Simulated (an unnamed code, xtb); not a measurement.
# CFGeLi: which of two structures lies lower

Structure I: a singlet given by its coordinates. Structure II: a singlet given by its coordinates. Both are isolated molecules in the gas phase, relaxed with B3LYP-D3(BJ)/def2-SVP.

I (Å):

```xyz
4

C     1.1491    0.8500   -2.6110
F    -0.1018    1.1349   -2.9510
Ge    2.8808    0.5683   -2.5450
Li    1.2921    0.2646   -0.5873
```

Close contacts (Å): C1–F2 1.33, C1–Ge3 1.76, C1–Li4 2.11, Ge3–Li4 2.54.

II (Å):

| atom | x (Å) | y (Å) | z (Å) |
| --- | --- | --- | --- |
| C | 2.3795 | -0.2437 | -1.4630 |
| F | 3.0710 | -1.2056 | -0.7423 |
| Ge | 1.5896 | 0.8212 | -2.5911 |
| Li | 3.1557 | -1.5491 | -2.6655 |

Close contacts (Å): C1–F2 1.39, C1–Ge3 1.74, C1–Li4 1.94, F2–Li4 1.96, Ge3–Li4 2.84.

Estimate which is lower in electronic energy at CCSD(T)/def2-TZVPP, and by roughly how much.

The CCSD(T)/def2-TZVPP calculation puts structure I lower, by 2.2 kcal/mol.

How the difference moves with the method:

```csv
level,geometry,E(II) − E(I) (kcal/mol),departure from the last row (kcal/mol),"job, with rough time for the two"
B3LYP-D3(BJ)/def2-SVP,B3LYP-D3(BJ)/def2-SVP,+1.2,−1.0,"optimisation, 70 s"
HF/def2-TZVPP,B3LYP-D3(BJ)/def2-SVP,+2.4,+0.2,part of the CCSD(T) run
MP2/def2-TZVPP,B3LYP-D3(BJ)/def2-SVP,+2.8,+0.6,part of the CCSD(T) run
CCSD(T)/def2-TZVPP,B3LYP-D3(BJ)/def2-SVP,+2.2,,"single point, 2 min"
```

None of the levels shown reverses the order. The largest departure from CCSD(T)/def2-TZVPP is that of B3LYP-D3(BJ)/def2-SVP, 1.0 kcal/mol. Levels run at GFN2-xTB geometries aren't shown.

With harmonic frequencies from B3LYP-D3(BJ)/def2-SVP (ideal gas, rigid rotor, one conformer each, 298.15 K, 1 atm): the zero-point term adds −0.2 kcal/mol; ΔH is +2.1 and ΔG +2.0 kcal/mol.

The correlated steps freeze 11 core orbitals; the filled d shell of Ge is correlated; the last core shell of Li is correlated, in a basis made for valence electrons. Run with the unnamed code; the last row on 1 thread of Intel(R) Xeon(R) Processor @ 2.50GHz (Skylake/Cascade Lake) on a shared host.

Hardware: one thread of Intel Xeon at 2.5 GHz (Skylake/Cascade Lake). The machines were shared with other jobs. The unnamed code was a development build.
